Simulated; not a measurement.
The numbers below are computed, except where a source is named.
Fr X, 78 electrons, occupied as [Xe] 4f14 5d10 (the NIST ground configuration). Code: a radial shooting solver on a logarithmic mesh with Libxc functionals. Model: scalar-relativistic Kohn-Sham, LB94 model potential, spin-polarised, spherical densities, finite nucleus; Fermi nuclear charge, rms radius 5.6951 fm.

Normalised radial functions P(r) = r R(r), r in bohr:

```
   r/bohr * 5s, o 5p, + 5d (the largest magnitude, 1.4, reaches the edge; | marks zero, & curves that meet)
 0.001816                             &  *
 0.002422                             &   *
 0.003205                             +o   *
 0.004274                             +o   *
 0.005701                             +o   *
 0.007543                             + o  *
  0.01006                             +  o*
  0.01342                             + * o
   0.0179                            *|+   o
  0.02368                         *   |+     o
  0.03158                      *      | +    o
  0.04212                     *       |   + o
  0.05574                        *    |  o  +
  0.07434                          o  | *     +
  0.09915                    o        |       +*
   0.1322                    o        |    +    *
    0.175                           o+|*
   0.2334                 *  +        |         o
   0.3113              *  +           |             o
   0.4118                       +     |*  o
   0.5493               o             |       +            *
   0.7326    o                        |                   +      *
   0.9771        o                    |                 *   +
    1.293                  o          |      *        +
    1.724                          o  | *    +
      2.3                            o* +
    3.043                             &
    4.059                             &
```

5s: eigenvalue -350.03 eV, 4 radial nodes at r = 0.0170, 0.0691, 0.179, 0.409 bohr, <r> = 0.744 bohr, 90 % of the charge inside 1.05 bohr. 5p: eigenvalue -270.63 eV, 3 radial nodes at r = 0.0641, 0.184, 0.441 bohr, <r> = 0.840 bohr, 90 % of the charge inside 1.20 bohr. 5d: eigenvalue -183.02 eV, 2 radial nodes at r = 0.168, 0.468 bohr, <r> = 1.00 bohr, 90 % of the charge inside 1.46 bohr.

Time and hardware: the calculation behind this needed 0.4 s of wall time on one thread (processor not recorded).
